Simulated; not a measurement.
Reaction (substitution at a C–C bond): `CCCCC(C)CC` + `[OH][Al]([F])[F]` → `CC[O][Al]([F])[F]` + `CCC(C)CC`

Gas-phase electronic energies from the program, PBE0-D4/def2-TZVP geometries. CBS: MP2 limit from def2 TZ/QZ plus the TZ coupled-cluster correction, frozen cores. Functionals use def2-TZVPP. Each species was taken in one conformer, which may not be the lowest.

`CCCCC(C)CC`:

Z-matrix (Å, degrees):
```
C
C 1 1.519
H 1 1.092 2 111.7
H 1 1.094 2 111.0 3 -120.2
H 1 1.094 2 111.1 3 120.3
C 2 1.521 1 112.7 3 179.7
H 2 1.095 1 109.3 3 57.4
H 2 1.097 1 109.7 3 -58.4
C 6 1.523 2 114.5 1 175.2
H 6 1.096 2 108.7 1 54.0
H 6 1.096 2 109.2 1 -60.5
C 9 1.529 6 116.5 2 58.3
H 9 1.097 6 108.6 2 -64.0
H 9 1.098 6 109.0 2 -178.9
C 12 1.522 9 109.4 6 -177.3
C 12 1.526 9 111.8 6 58.1
H 12 1.098 9 108.2 6 -60.2
H 15 1.093 12 110.9 9 53.9
H 15 1.091 12 112.2 9 174.2
H 15 1.095 12 110.7 9 -65.4
C 16 1.520 12 114.5 9 -176.5
H 16 1.098 12 108.7 9 60.5
H 16 1.094 12 109.0 9 -54.6
H 21 1.092 16 111.0 12 174.9
H 21 1.094 16 111.0 12 55.4
H 21 1.092 16 112.1 12 -65.0
```

`[OH][Al]([F])[F]`:

```xyz
5

O    -0.649    0.684    0.807
Al    0.299   -0.338   -0.120
F     1.212   -1.467    0.627
F     0.345   -0.247   -1.755
H    -1.208    1.367    0.440
```

`CC[O][Al]([F])[F]`:

Z-matrix (Å, degrees):
```
C
C 1 1.512
H 1 1.094 2 111.0
H 1 1.093 2 110.6 3 -120.6
H 1 1.093 2 110.5 3 119.8
O 2 1.406 1 112.6 3 61.4
H 2 1.095 1 110.1 3 -178.7
H 2 1.097 1 110.0 3 -61.0
Al 6 1.662 2 138.0 1 -44.8
F 9 1.635 6 119.3 2 175.6
F 9 1.640 6 123.0 2 -5.0
```

`CCC(C)CC`:

```xyz
20

C     2.213    0.009    0.567
C     0.937    0.604    1.144
C    -0.365    0.140    0.484
C    -0.588   -1.357    0.662
C    -0.441    0.563   -0.981
C    -1.811    0.375   -1.613
H     2.339    0.264   -0.488
H     3.089    0.387    1.099
H     2.227   -1.080    0.650
H     0.989    1.696    1.075
H     0.886    0.369    2.213
H    -1.178    0.658    1.010
H    -1.585   -1.657    0.335
H    -0.486   -1.646    1.711
H     0.135   -1.939    0.084
H     0.304    0.007   -1.561
H    -0.156    1.619   -1.054
H    -2.099   -0.678   -1.654
H    -2.581    0.907   -1.047
H    -1.829    0.757   -2.636
```

| species | PBE0 energy (Eh) |
| --- | --- |
| `CCCCC(C)CC` | -315.42208 |
| `[OH][Al]([F])[F]` | -517.90404 |
| `CC[O][Al]([F])[F]` | -596.44500 |
| `CCC(C)CC` | -236.86469 |

Work out ΔE.

ΔE = (-596.44500) + (-236.86469) − (-315.42208) − (-517.90404) = 0.01643 Eh = +10.3 kcal/mol. CCSD(T)/CBS gives +12.4 kcal/mol.

Largest T1 diagnostic among the species: 0.013.

In def2-TZVPP, CCSD(T) changes the Hartree–Fock value by +4.5 kcal/mol (the triples alone add +0.4 kcal/mol) and MP2 changes it by +6.2 kcal/mol. The D4 term adds +0.9 kcal/mol with B3LYP and +0.6 kcal/mol with PBE0; it sums over pairs of atoms, weighted by their polarisabilities, and B3LYP, whose exchange is more repulsive, gets the larger term.

B3LYP here is the variant with VWN-RPA as its local correlation; programs differ in this.

Wall-clock times of runs on species here (5 to 26 atoms): PBE0-D4/def2-TZVPP single point (4 runs), 1.2 to 3.6 s each on 2 to 6 threads, plus one NVIDIA H100 GPU for 2 of the runs; PBE0-D4/def2-TZVP relaxation (4 runs), 11 to 42 s each on 2 to 6 threads, plus one NVIDIA H100 GPU for 2 of the runs; CCSD(T)/def2-TZVPP single point (4 runs), 3.8 s to 3.5 min each on 2 to 6 threads, plus one NVIDIA H100 GPU for 3 of the runs; PBE0-D4/def2-TZVP vibrational analysis (2 runs), 28 s to 2.4 min each on 2 to 4 threads. They ran on AMD EPYC 7R13 or Arm Neoverse V2 (where recorded). Some hosts and some GPUs were shared, so the times are rough. The program was a development build.
